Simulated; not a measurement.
The numbers below are computed, except where a source is named.
Species: the calcium ion Ca3+. Configuration: [Ne] 3s2 3p5.

Level of theory: non-relativistic Kohn-Sham, Tao-Mo meta-GGA, spin-unpolarised, spherical densities, point nucleus; meta-GGA in the generalised Kohn-Sham scheme (a radial shooting solver on a logarithmic mesh with Libxc functionals).

Energy parts (eV):
total: -18363.689
kinetic: 18348.214
electron-nucleus: -42901.301
Hartree: 7139.303
exchange-correlation: -949.905

Orbitals (lengths in bohr, moments of r in powers of bohr):
| orbital | occ. | eigenvalue (eV) | <r^2> |
|---|---|---|---|
| 1s | 2 | -3974.166 | 0.008016 |
| 2s | 2 | -448.7172 | 0.1578 |
| 2p | 6 | -370.4015 | 0.1331 |
| 3s | 2 | -79.5108 | 1.463 |
| 3p | 5 | -59.7101 | 1.699 |
| 3d | 0 | -30.4184 | 2.527 |
| 4s | 0 | -22.7672 | 9.392 |

The highest occupied level is 3p at -59.710 eV. For comparison, the ionisation energy in NIST's Atomic Spectra Database is 67.273 eV (semi-empirical). In exact Kohn-Sham theory the highest level is minus the ionisation energy, but local and semilocal functionals leave it too shallow, through self-interaction and a potential that decays too fast; potentials with the right tail come closer. Virial ratio -V/T = 2.00084.

Beside tabulated values, note that spin-unpolarised runs miss the spin-polarisation part of the exchange energy of open shells.

Run time: the calculation behind this took 0.08 s of wall time on one thread (processor not recorded).
